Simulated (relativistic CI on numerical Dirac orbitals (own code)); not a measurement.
Calculated at this level of theory: Dirac-Coulomb-Breit CI, KLI orbitals optimised for each configuration, QED by a radiative potential, unscaled Slater integrals (own radial code, finite nucleus).

Configuration list (outside the closed core [Kr] 4d10 4f14): 5s2.5p6.5d6, 5s2.5p6.5d5.5f, 5s2.5p5.5d7, 5s2.5p6.5d5.6s, 5s2.5p6.5d5.5g, 5s.5p6.5d7, 5s2.5p5.5d6.5f, 5s2.5p6.5d5.6p, 5s2.5p6.5d4.5f.6s, 5s2.5p6.5d4.6s.6p, 5s2.5p5.5d6.5g, 5s.5p6.5d6.5f, 5s2.5p6.5d5.7s, 5s2.5p6.5d5.8s, 5s2.5p6.5d4.6s2, 5s2.5p6.5d3.5f.6s2, 5s2.5p6.5d3.5g.6s2, 5s2.5p5.5d4.5f.6s2, 5p6.5d8, 5p5.5d9, 5p5.5d8.5f. Double excitations out of closed p, d and f shells are left out; levels of such configurations are missing from the list, as are those of other unlisted configurations, and high levels can miss mixing partners. These lack a partner that the ground configuration has and come out too high: 5s2.5p5.5d6.5g.

At this charge energies of transitions that change n are usually good to better than 1 %, and those within a shell (Δn = 0) to a few per cent. Terms inside the open d or f shell come out 10 to 20 % too wide with unscaled integrals.

Outline of the computed level scheme of Cf XXV. Lowest level of each configuration: 5s2.5p6.5d6 3F_4 at 0.000 eV; 5s2.5p5.5d7 5G°_6 at 131.829 eV.

Some strong electric-dipole decays among the lowest 45 levels: 5s2.5p5.5d7 3P°_1 → 5s2.5p6.5d6 3P_2 (2.9e+10 s⁻¹); 5s2.5p5.5d7 3D°_3 → 5s2.5p6.5d6 3F_4 (2.7e+10 s⁻¹); 5s2.5p5.5d7 3P°_2 → 5s2.5p6.5d6 3P_2 (1.6e+10 s⁻¹); 5s2.5p5.5d7 3F°_4 → 5s2.5p6.5d6 3F_4 (1.6e+10 s⁻¹); 5s2.5p5.5d7 3D°_3 → 5s2.5p6.5d6 3F_4 (1.1e+10 s⁻¹); 5s2.5p5.5d7 3G°_5 → 5s2.5p6.5d6 3F_4 (9.7e+09 s⁻¹); 5s2.5p5.5d7 3D°_3 → 5s2.5p6.5d6 3P_2 (9.6e+09 s⁻¹); 5s2.5p5.5d7 3F°_4 → 5s2.5p6.5d6 3F_4 (9.0e+09 s⁻¹).

LS names give the leading component of a level, which can be under half, so a name can repeat, a term be missing and a line seem to break the LS rules.

Timing: the calculation behind this took 14 s on one thread of Intel Xeon 6975P-C (Granite Rapids). The host was shared with other jobs.
